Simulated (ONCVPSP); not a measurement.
# Logarithmic derivatives: Pu, ONCV

```json
{
  "Element": "plutonium",
  "Generator": "ONCVPSP 4.0.1",
  "Type": "optimised norm-conserving Vanderbilt (ONCV)",
  "Functional": "PW91",
  "Relativity": "scalar-relativistic",
  "Frozen core": "[Xe] 4f14 5d10",
  "Valence charge": "16",
  "Reference configuration": "5f6 6s2 6p6 7s2",
  "Partial waves": "6s+7s: rc 2.60 bohr, ncon 4, nbas 8, qcut 4.6 1/bohr, 2 projectors; 6p: rc 2.70 bohr, ncon 5, nbas 8, qcut 5 1/bohr, 3 projectors, debl 1.4 Ha; d scattering state at 0.37 Ha: rc 2.75 bohr, ncon 3, nbas 8, qcut 3.8 1/bohr, 1 projector; 5f: rc 1.85 bohr, ncon 4, nbas 9, qcut 9.5 1/bohr, 1 projector",
  "Local potential": "polynomial inside 1.30 bohr (lpopt 1, dvloc0 6 Ha)",
  "Core correction": "Teter function, parameters optimised by the program"
}
```

In the d channel the program set the typed energies aside and used 0.050 Ha.

The phase is arctan(r·R′/R) of the radial function R(r), unwrapped; energies in Ha, scanned from -3 to 5 Ha. A pole is an energy at which the radial function vanishes at the test radius. The pseudo phase is shifted by a multiple of π to meet the all-electron one at the reference energy, and phase errors are pseudo minus all-electron; the curves can meet again beyond the range given. Levels narrower than the energy grid can be missing from the lists of poles.

```tsv
channel	radius (bohr)	reference energy (Ha)	poles, all-electron	poles, pseudo	unbroken range about the reference energy with phases within 0.05 rad	phase error 1 Ha above the reference energy (rad)
s	2.63	-0.14	-1.73, 2.14	-1.73, 1.71, 2.49	below 1.7	-0.005
p	2.75	-0.82	-0.62, 2.90	-0.62, 2.90	below 5.0	+0.000
d	2.80	0.05	0.66, 4.24	0.64, 2.63	below 1.1	-0.035
f	1.87	-0.07	0.42	0.43	below 1.5	+0.015
```

Note: no bound ghost flagged; GHOST(+) flagged for s at 53.0 eV, p at 210.5 eV.

Phases in the p channel:

```
E (Ha)  all-electron  pseudo
 -2.98         1.373   1.374
 -2.54         1.346   1.346
 -2.10         1.303   1.303
 -1.66         1.215   1.215
 -1.22         0.845   0.845
 -0.78        -1.396  -1.396
 -0.34        -1.725  -1.725
  0.10        -1.930  -1.930
  0.54        -2.447  -2.447
  0.98        -3.905  -3.905
  1.42        -4.411  -4.411
  1.86        -4.566  -4.566
  2.30        -4.644  -4.644
  2.74        -4.696  -4.696
  3.18        -4.740  -4.740
  3.62        -4.786  -4.786
  4.06        -4.848  -4.848
  4.50        -4.963  -4.966
  4.94        -5.368  -5.404
```

The phases are scanned on a grid, which can step over a narrow ghost, so a range of agreement may be shorter than given.

Timing: the ONCVPSP run behind this took 12 s (wall time) on one thread (processor not recorded).
